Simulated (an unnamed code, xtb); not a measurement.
**C5H12AlB: which of two structures lies lower**

Structure I is a singlet given by its coordinates and structure II is `[AlH2][C@@H]1CBCCC1`, a singlet. Both are isolated molecules in the gas phase, relaxed with PBE-D3(BJ)/def2-SVP; the shapes shown needn't be the lowest conformers.

I (Å):

```xyz
19

C     0.7049   -1.3112   -0.3117
C    -0.4486   -0.3505   -0.0095
C    -1.1464    0.2834   -1.2274
C    -2.0401   -0.6970   -2.0210
C     0.3249   -2.7018   -0.9772
Al   -1.1621   -2.4374   -2.2555
B     1.2239   -2.2913    0.7650
H     2.3400   -2.7727    0.7026
H     0.4875   -2.5878    1.6942
H     1.4746   -0.8310   -0.9474
H    -1.2027   -0.8692    0.6267
H    -0.0396    0.4591    0.6320
H    -1.7446    1.1585   -0.8894
H    -0.3653    0.7043   -1.9004
H    -2.9732   -0.9012   -1.4406
H    -2.3963   -0.2561   -2.9770
H    -1.5431   -3.5778   -3.3157
H    -0.0732   -3.4457   -0.2309
H     1.1809   -3.1894   -1.4852
```

Close contacts (Å): C1–C2 1.53, C1–C5 1.59, C1–B7 1.55, C2–C3 1.54, C3–C4 1.55, C4–Al6 1.96, C5–Al6 1.98, C5–B7 2.00, C1–H10 1.11, C2–H11 1.11, C2–H12 1.11, C3–H13 1.11, C3–H14 1.11, C4–H15 1.12, C4–H16 1.11, C5–H18 1.13, C5–H19 1.11, Al6–H17 1.60.

II (Å):

```csv
atom,x (Å),y (Å),z (Å)
C,1.1049,-1.6984,-0.6696
C,-0.3679,-1.8473,-0.2350
C,-0.5403,0.8514,-0.5022
C,0.9611,0.8251,-0.8377
C,1.6897,-0.3562,-0.1715
Al,1.2920,-1.5118,-2.6451
B,-1.2401,-0.5523,-0.3734
H,-0.0071,-1.4954,-3.5951
H,2.7505,-1.3181,-3.2915
H,1.7242,-2.5386,-0.2841
H,-0.8740,-2.7390,-0.6652
H,-0.4386,-2.0268,0.8762
H,-2.4547,-0.6085,-0.2509
H,-0.6782,1.2708,0.5286
H,-1.1118,1.5579,-1.1417
H,1.4539,1.7912,-0.5964
H,1.0817,0.7448,-1.9574
H,1.5942,-0.2613,0.9377
H,2.7780,-0.2975,-0.3890
```

Which of the two would you expect CCSD(T)/def2-SVP + ΔMP2/def2-TZVPP electronic energies to favour?

Too close to call at this level: CCSD(T)/def2-SVP + ΔMP2/def2-TZVPP gives E(II) − E(I) = −0.79 kcal/mol.

How the difference moves with the method:

```
                             level             geometry  E(II) − E(I) (kcal/mol)  departure from the last row (kcal/mol)  job, with rough time for the two
                          GFN2-xTB             GFN2-xTB                    −15.33                                  −14.53                      optimisation
                         HF/STO-3G             GFN2-xTB                     +2.69                                   +3.49              single point, 0.48 s
                r2SCAN-D4/def2-SVP             GFN2-xTB                     −1.06                                   −0.27               single point, 5.7 s
               PBE-D3(BJ)/def2-SVP  PBE-D3(BJ)/def2-SVP                     −1.42                                   −0.63                optimisation, 67 s
                       HF/def2-SVP  PBE-D3(BJ)/def2-SVP                     −7.54                                   −6.74           part of the CCSD(T) run
                      MP2/def2-SVP  PBE-D3(BJ)/def2-SVP                     −2.02                                   −1.23           part of the CCSD(T) run
                  CCSD(T)/def2-SVP  PBE-D3(BJ)/def2-SVP                     −3.31                                   −2.51                      single point
CCSD(T)/def2-SVP + ΔMP2/def2-TZVPP  PBE-D3(BJ)/def2-SVP                     −0.79                                                     single point, 1.9 min
```

The largest departure from CCSD(T)/def2-SVP + ΔMP2/def2-TZVPP is that of GFN2-xTB, 14.53 kcal/mol. The last row adds to CCSD(T) the change of the MP2 difference between the two basis sets, here +2.51 kcal/mol.

With thermal terms from frequencies at re-optimised GFN2-xTB minima (ideal gas, soft modes damped towards free rotors, one conformer each, 298.15 K, 1 atm): the zero-point term adds −0.90 kcal/mol; ΔH is −1.79 and ΔG −1.77 kcal/mol.

The correlated steps freeze 11 core orbitals. Mirror images aren't counted in ΔG. Programs: unnamed code, xtb 6.7.1; the last row on 4 threads of Arm Neoverse V1 on a shared host.

Wall times with 19 atoms in the input: unnamed code (10 runs), 0.24 to 44 s each. They ran on 4 threads of Arm Neoverse V1. Each time covers all that its run computed. The machines were shared, so the times are rough. The unnamed code was a development build.
